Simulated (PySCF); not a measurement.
Geometry:
```tsv
atom	x (Å)	y (Å)	z (Å)
N1	0.850	-2.007	0.031
C2	0.123	-0.867	-0.098
C3	-1.158	-0.922	-0.690
C4	-1.918	0.224	-0.847
C5	-1.443	1.472	-0.425
C6	-0.189	1.536	0.158
C7	0.618	0.395	0.338
B8	1.983	0.581	1.006
F9	2.824	-0.433	1.242
F10	2.410	1.772	1.398
H11	0.445	-2.894	-0.222
H12	1.737	-1.999	0.511
H13	-1.547	-1.887	-1.027
H14	-2.905	0.145	-1.311
H15	-2.049	2.371	-0.553
H16	0.202	2.499	0.497
```

Geometry: PBE0-D3(BJ)/def2-SVP; GIAO shifts from PySCF 2.14.0 with density-fitted response routines, gas phase, non-relativistic, averaged over equivalent atoms.

At HF/pcSseg-1 (200 basis functions, 14 s wall time on 1 thread of an Arm Neoverse V2, shared host):
```csv
atoms,δ (ppm)
N1,68.3
C2,169.3
C6,154.2
C4,151.6
C5,116.5
C3,113.3
C7,100.3
B8,27.8
F9/F10,-65.1
H16,8.15
H14,7.71
H15,6.57
H13,6.40
H11/H12,4.76
```

References, each an isolated molecule treated in the same way: $^{15}$N (σ = 265.72 ppm) vs NH3; $^{13}$C (σ = 190.85 ppm) and $^{1}$H (σ = 31.69 ppm) vs TMS; $^{11}$B (σ = 115.29 ppm) vs BF3·OEt2; $^{19}$F (σ = 246.35 ppm) against CFCl3.

Estimate the result of repeating the calculation with PBE0/pcSseg-1.

Results:


| atoms | δ at PBE0/pcSseg-1 | change |
| --- | --- | --- |
| N1 | 86.4 | +18.1 |
| C2 | 159.5 | -9.8 |
| C6 | 145.7 | -8.5 |
| C4 | 142.6 | -9.0 |
| C5 | 119.8 | +3.3 |
| C3 | 116.0 | +2.7 |
| C7 | 104.1 | +3.8 |
| B8 | 26.0 | -1.8 |
| F9/F10 | -89.6 | -24.5 |
| H16 | 7.76 | -0.39 |
| H14 | 7.32 | -0.39 |
| H15 | 6.63 | +0.06 |
| H13 | 6.35 | -0.05 |
| H11/H12 | 4.65 | -0.11 |

References, each an isolated molecule treated in the same way: $^{15}$N (σ = 265.67 ppm) against NH3; TMS for $^{13}$C (σ = 184.41 ppm) and $^{1}$H (σ = 31.27 ppm); BF3·OEt2 for $^{11}$B (σ = 100.73 ppm); $^{19}$F (σ = 177.25 ppm) against CFCl3.

The largest change is at F9/F10 (fluorine bonded to B). Cost: 200 basis functions, 38 s wall time on 1 thread of an Arm Neoverse V2, shared host. The order of the carbon signals is the same at both levels.

A carbon bonded to boron is broadened by the quadrupolar boron nucleus and is often missing from a measured spectrum. Unscaled 19F shifts against computed CFCl3 carry errors that often reach 10 to 50 ppm. Experimental scales use liquid or dissolved standards, which lie at an offset from isolated NH3 (liquid NH3: subtract about 20 ppm).
